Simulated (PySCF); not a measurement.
**Radial density of Ra (radium, neutral)**

MN15, [Rn] 7s2, closed-shell 1S. Computed with PySCF 2.14 in ANO-RCC-VTZP, with scalar relativity by spin-free X2C-1e.

```tsv
r (bohr)	4πr²ρ (e/bohr)
0.0187	109.5
0.0314	146.6
0.0529	163.4
0.0889	136.9
0.150	148.8
0.252	100.5
0.423	80.67
0.712	33.72
1.20	13.82
2.01	5.338
3.39	1.077
5.70	0.3437
9.58	0.01860
16.1	5.024e-05
```

Densities and radii are taken from the X2C orbitals without a picture-change correction, which distorts them close to the nucleus.

Spin-orbit coupling, which splits the p, d and f shells strongly at this Z, is absent.
